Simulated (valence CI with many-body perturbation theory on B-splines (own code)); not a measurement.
**From CI to CI+MBPT in Mc XXXIV**

Computed by relativistic CI+MBPT: four valence electrons over a frozen Dirac-Fock core [Xe] 4f14 5d10, radial functions for each j: 8 s, 8 p, 9 d, 9 f, 6 g, 3 h, 2 i, with the one-electron correlation potential Σ1, the two-electron term Σ2, the three-electron term Σ3, Breit, model QED; selected CI, second order for the rest, scaled by the run's own slope (own B-spline code, finite nucleus).

No measured spectrum was set against this ion. As an estimate, large intervals hold to a few tenths of a per cent, small ones and those within an open d or f shell to about a per cent. Core correlation moves these levels by up to 15000 cm⁻¹, and in measured spectra 5 to 20 % of such shifts remained as error; rates that hang on mixing are uncertain with them. The start configuration was taken from a lighter ion of the sequence.

Each rung adds one term. CI alone is the Dirac-Coulomb CI over the frozen core; QED comes last and gives the full result, which names the levels. Energies are above (5f5/2^4) J=4 on the same rung, in cm⁻¹. A blank means that the level has no clear partner on that rung.

Levels are named by their leading jj configuration (3d3/2^4 stands for four electrons in 3d with j = 3/2), which in mixed levels can hold well under half, so a name can repeat and another be missing. Letters in brackets count levels of one name in rising energy.

| Level | CI alone | Σ1 | Σ2 | Σ3 | Breit | QED | Full |
| --- | --- | --- | --- | --- | --- | --- | --- |
| (5f5/2^4) J=2 | 21591 | -12 | -925 | +353 | +346 | -4.9 | 21348 |
| (5f5/2^4) J=0 | 69579 | +100 | -2364 | +324 | +603 | +40 | 68282 |
| (5f5/2^3 5f7/2) J=5 [a] | 67896 | +1391 | +1134 | +92 | -2041 | +304 | 68776 |
| (5f5/2^3 5f7/2) J=4 [a] | 81087 | +1345 | +749 | +78 | -1798 | +289 | 81750 |
| (5f5/2^3 5f7/2) J=1 [a] | 84529 | +1387 | +534 | +447 | -1562 | +297 | 85632 |
| (5f5/2^3 5f7/2) J=6 [a] | 90254 | +1485 | +145 | -63 | -2527 | +318 | 89611 |
| (5f5/2^3 5f7/2) J=3 [a] | 92120 | +1398 | +702 | +243 | -1809 | +300 | 92953 |
| (5f5/2^3 5f7/2) J=2 [a] | 93552 | +1396 | -16 | +274 | -1687 | +296 | 93814 |
| (5f5/2^3 5f7/2) J=7 | 96080 | +1424 | -1046 | -123 | -2691 | +303 | 93948 |
| (5f5/2^3 5f7/2) J=3 [b] | 96075 | +1403 | -290 | +427 | -1643 | +302 | 96274 |
| (5f5/2^3 5f7/2) J=8 | 99894 | +1392 | -1722 | -8.2 | -2922 | +296 | 96930 |
| (5f5/2^3 5f7/2) J=2 [b] | 102565 | +1457 | +614 | -227 | -1782 | +312 | 102940 |
| (5f5/2^3 5f7/2) J=5 [b] | 113141 | +1475 | -1026 | +66 | -2183 | +313 | 111785 |
| (5f5/2^3 5f7/2) J=4 [b] | 124824 | +1502 | -1964 | +796 | -2016 | +317 | 123458 |
| (5f5/2^3 6s) J=4 | 99133 | -2898 | +13509 | +624 | +6849 | +7622 | 124838 |
| (5f5/2^3 5f7/2) J=1 [b] | 133029 | +1489 | -1672 | +456 | -1362 | +327 | 132266 |
| (5f5/2^3 6s) J=5 | 111305 | -2890 | +14984 | +443 | +6707 | +7596 | 138145 |
| (5f5/2^3 5f7/2) J=4 [c] | 143654 | +1705 | -1803 | +215 | -2145 | +374 | 141999 |
| (5f5/2^3 5f7/2) J=6 [b] |  |  | -2286 | +307 | -2436 | +360 | 145878 |

The middle columns are the shifts that each term adds.

Q: How does the ionisation energy move along the ladder, and which term matters most?

A: CI alone 974.57, + Σ1 977.67, + Σ2 981.58, + Σ3 981.49, + Breit 981.22, + QED 981.34 eV. The largest step is Σ2, 3.91 eV.

The run behind this took 7.1 min on one thread of Intel Xeon at 2.3 GHz. The host was shared, so the time is rough.
